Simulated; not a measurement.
Cf I, 98 electrons, occupied as [Rn] 5f10 7s2 (the NIST ground configuration). Calculated with a radial shooting solver on a logarithmic mesh with Libxc functionals: scalar-relativistic Kohn-Sham, LDA (Slater exchange, VWN5 correlation), spin-polarised, spherical densities, finite nucleus; open shells are filled with parallel spins first (spin-orbit coupling, left out, can overturn this in heavy ions); Fermi nuclear charge, rms radius 5.84 fm (estimated from 0.836 A^(1/3) + 0.57 fm); hard spherical wall at 4 bohr.

Normalised radial functions P(r) = r R(r), r in bohr:

r,6s down,6p up,7s up
0.0009067,0.0778,0.0024,0.0413
0.001209,0.0916,0.0037,0.0486
0.0016,0.1059,0.0058,0.0562
0.002134,0.1205,0.0090,0.0640
0.002824,0.1331,0.0139,0.0706
0.003766,0.1415,0.0215,0.0751
0.004983,0.1416,0.0324,0.0751
0.006646,0.1281,0.0486,0.0680
0.008864,0.0951,0.0711,0.0504
0.01173,0.0399,0.0991,0.0212
0.01564,-0.0396,0.1317,-0.0210
0.0207,-0.1268,0.1598,-0.0674
0.02761,-0.1971,0.1701,-0.1046
0.03653,-0.2022,0.1409,-0.1072
0.04872,-0.1014,0.0519,-0.0536
0.06446,0.0893,-0.0838,0.0477
0.08597,0.2695,-0.2104,0.1431
0.1147,0.2480,-0.2098,0.1310
0.1517,-0.0401,-0.0204,-0.0227
0.2024,-0.3695,0.2502,-0.1965
0.2677,-0.3060,0.3029,-0.1583
0.3571,0.2131,-0.0161,0.1204
0.4725,0.5829,-0.4098,0.3045
0.6302,0.2356,-0.3927,0.0892
0.8338,-0.5513,0.1253,-0.3287
1.112,-1.0379,0.7139,-0.4552
1.483,-0.9004,0.9123,-0.0631
1.963,-0.4944,0.7227,0.5269
2.618,-0.1729,0.3914,0.8418
3.464,-0.0340,0.1177,0.4647

6s down: eigenvalue -47.885 eV, 5 radial nodes at r = 0.0137, 0.0571, 0.147, 0.322, 0.688 bohr, <r> = 1.31 bohr, 90 % of the charge inside 1.88 bohr. 6p up: eigenvalue -18.073 eV, 4 radial nodes at r = 0.0547, 0.155, 0.353, 0.789 bohr, <r> = 1.65 bohr, 90 % of the charge inside 2.40 bohr. 7s up: eigenvalue 9.237 eV, 6 radial nodes at r = 0.0137, 0.0571, 0.147, 0.320, 0.669, 1.53 bohr, <r> = 2.48 bohr, 90 % of the charge inside 3.26 bohr.

Cost: the run behind this took 0.29 s on one thread (processor not recorded).
